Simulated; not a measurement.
C2H3FOSi can be A, `F[SiH]1C=CO1`, or B, `C#CO[SiH2]F`.

Calculated with an electronic-structure code (gas phase, PBE0-D4/def2-TZVP geometries, no zero-point term in ΔE). CCSD(T)/CBS is the MP2 limit (def2-TZVPP, def2-QZVPP) plus CCSD(T) − MP2 in def2-TZVPP, frozen cores. Functionals use def2-TZVPP. B3LYP here is the variant with VWN-RPA as its local correlation; programs differ in this. Each species was taken in one conformer, which may not be the lowest.

(1) Which isomer does CCSD(T)/CBS put lower? Give the gap. (Estimate.)

(2) Give E(B) − E(A) in kcal/mol with MP2/def2-TZVPP, CCSD(T)/def2-TZVPP, PBE0-D4, HF/def2-TZVPP, PBE-D4, CCSD(T)/def2-SVP, B3LYP-D4. (Estimate.)

(3) Does the order hold for the free energy at 298.15 K (harmonic terms from PBE0-D4)? (Estimate.)

Largest T1 diagnostic: 0.014.

Results:

(1) The calculation gave: A, by 27.2 kcal/mol.

(2) Computed: MP2/def2-TZVPP 26.7, CCSD(T)/def2-TZVPP 26.9, PBE0-D4 31.5, HF/def2-TZVPP 20.6, PBE-D4 30.8, CCSD(T)/def2-SVP 24.7, B3LYP-D4 24.9. None reverses the order clearly.

(3) The program gave: Yes: G(B) − G(A) = +22.9 kcal/mol, for one conformer each. Modes under 60 cm⁻¹, often nearly free rotors, make the harmonic entropy too high.

In def2-TZVPP, CCSD(T) changes the Hartree–Fock value by +6.3 kcal/mol (the triples alone add +0.9 kcal/mol) and MP2 changes it by +6.1 kcal/mol. From PBE to PBE0 (25 % exact exchange), in def2-TZVPP and without D4, E(B) − E(A) moves by +0.8 kcal/mol.

Wall-clock times of runs on species here (8 atoms): PBE0-D4/def2-TZVPP single point (2 runs), 3.6 to 11 s each; CCSD(T)/def2-SVP single point (2 runs), 4.4 to 17 s each; PBE0-D4/def2-TZVP relaxation (2 runs), 43 s to 2.6 min each; PBE0-D4/def2-TZVP vibrational analysis (2 runs), 2.5 to 4.3 min each. They ran on 2 threads of Arm Neoverse V1 or Intel Xeon at 2.5 GHz. The hosts were shared, and the program was a development build.
